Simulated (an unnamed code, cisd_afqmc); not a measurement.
System: In, charge 0, doublet.

Wanted: first ionisation energy (In+ (singlet) against In (doublet)), in eV. UHF or UKS for unpaired electrons; spin-orbit terms are left out. Correlated methods leave the cores frozen (noble-gas shells, and filled d and f shells in the p block). Past Kr the def2 sets carry scalar-relativistic core potentials. AFQMC is phaseless with a CISD trial state; ± is one standard error, without the phaseless bias. Outlying blocks are dropped, and bars are widened where a walk drifts. Over all cases where full CI ran beside it in this data, AFQMC minus full CI had a median of +0.1 mEh and passed +0.4 mEh in a tenth of the cases. CBS(X,Y): correlation extrapolated as X^-3, Hartree-Fock from the larger set. A bracket is a step between two methods taken in the basis named. Where a partner has so few electrons that a lower coupled-cluster level is exact, that level stands in. Spin-orbit terms, left out, reach several kcal/mol for Br and I, and more for heavier atoms.

CCSD(T)/CBS(def2-TZVPPD,def2-QZVPPD) + [AFQMC/CISD - CCSD(T)]/def2-TZVPPD (unnamed code + cisd_afqmc) gives 5.51 ± 0.01 eV.

How far off this value is PBE/def2-TZVPD (unnamed code), in which direction, and by how much do these levels differ from it: r2SCAN/def2-TZVPD, B3LYP/def2-TZVPD, PBE0/def2-TZVPD, wB97M-V/def2-TZVPD, B2PLYP/def2-TZVPD, CCSD(T)/CBS(def2-TZVPPD,def2-QZVPPD)?

PBE gives 5.58 eV, 0.07 eV above it. Differences of the others: r2SCAN/def2-TZVPD (unnamed code) 0.20; B3LYP/def2-TZVPD (unnamed code) 0.13; PBE0/def2-TZVPD (unnamed code) 0.11; wB97M-V/def2-TZVPD (unnamed code) 0.06; B2PLYP/def2-TZVPD (unnamed code) -0.01; CCSD(T)/CBS(def2-TZVPPD,def2-QZVPPD) (unnamed code) 0.00 eV. The value they are set against leaves out correlation of the 4d shell, so these differences don't rank the levels by accuracy.
